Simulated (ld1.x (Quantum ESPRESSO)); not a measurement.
## u(r) = r·R(r): atom against pseudo-atom (Po)

Columns: radius, all-electron u(r) and pseudo u(r) of the 6p shell (level -5.81 eV) of polonium in the configuration [Xe] 4f14 5d10 6s1.75 6p4.25; PBEsol, scalar-relativistic, TM scheme, ld1.x (Quantum ESPRESSO) 7.5.

| r (bohr) | all-electron | pseudo |
| --- | --- | --- |
| 0.118 | -0.1394 | 0.0022 |
| 0.235 | 0.1178 | 0.0090 |
| 0.353 | 0.1744 | 0.0205 |
| 0.470 | -0.0326 | 0.0371 |
| 0.588 | -0.2307 | 0.0594 |
| 0.705 | -0.3130 | 0.0878 |
| 0.822 | -0.2873 | 0.1230 |
| 0.940 | -0.1896 | 0.1658 |
| 1.058 | -0.0571 | 0.2160 |
| 1.175 | 0.0827 | 0.2726 |
| 1.292 | 0.2151 | 0.3344 |
| 1.410 | 0.3329 | 0.3996 |
| 1.528 | 0.4316 | 0.4640 |
| 1.645 | 0.5102 | 0.5235 |
| 1.763 | 0.5713 | 0.5755 |
| 1.880 | 0.6157 | 0.6166 |
| 1.998 | 0.6463 | 0.6463 |
| 2.115 | 0.6645 | 0.6645 |
| 2.232 | 0.6729 | 0.6729 |
| 2.350 | 0.6730 | 0.6730 |
| 2.468 | 0.6664 | 0.6664 |
| 2.585 | 0.6545 | 0.6545 |
| 2.702 | 0.6386 | 0.6386 |
| 2.820 | 0.6193 | 0.6193 |
| 2.938 | 0.5976 | 0.5976 |
| 3.055 | 0.5744 | 0.5744 |

Q: How many radial nodes do the two functions have?

A: The all-electron 6p function has n − l − 1 = 4 (the table is too coarse to show those close to the nucleus); the pseudo-wave has 0, since the states of the same l below it are removed with the core.

Q: At about which radius was the pseudo-wave matched?

A: 2.35 bohr. The columns agree to 0.0005 from 2.00 bohr on; several derivatives are matched, so the curves merge somewhat inside the radius.

Q: Is the pseudo-wave norm-conserving?

A: Yes: the TM scheme keeps the norm inside the radius equal to the all-electron one, which fixes the energy derivative of the logarithmic derivative at the level.

The run behind this took 1.8 s of wall time on one thread (processor not recorded).
